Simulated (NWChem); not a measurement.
Molecule: C$_{4}$H$_{4}$BN; SMILES C#CB1C=NC1

```xyz
10

C      0.0548    -2.7607     0.1990
C      0.0265    -1.5610    -0.0123
B     -0.0209    -0.0775    -0.3295
C      1.0438     1.0200    -0.2191
N      0.1760     1.6788     0.4924
C     -1.0835     1.0524    -0.0175
H      0.0793    -3.8196     0.3876
H      2.1173     1.2415    -0.2108
H     -1.4689     1.6335    -0.8639
H     -1.8648     0.9149     0.7442
```
Atoms are numbered in this order, from 1.

Level: PBE0/def2-SVP (NWChem), optimised geometry, unscaled harmonic frequencies. 

```
frequency (cm⁻¹)  IR intensity (km/mol)
----------------  ---------------------
130                                12.8
161                                 1.3
272                                28.0
461                                 6.3
498                                10.8
605                                10.9
696                                41.0
750                                95.7
782                                24.0
829                                 2.6
924                                16.1
944                                11.7
1037                               18.1
1098                               23.8
1161                                8.3
1209                               61.9
1350                               94.8
1450                                8.1
1584                                4.4
2183                               74.3
3111                               14.5
3188                                3.6
3199                                9.0
3476                               55.3
```

The zero-point energy is 44.4 kcal/mol. The thermal correction to the enthalpy at 298.15 K (with zero-point energy) comes out as 48.7 kcal/mol. The heat capacity Cv is 20.2 cal/(mol K), the entropy at 298.15 K and 1 atm (symmetry number 1) comes out as 75.5 cal/(mol K) and the dipole moment comes out as 1.30 D.

Rigid rotor and harmonic oscillator.
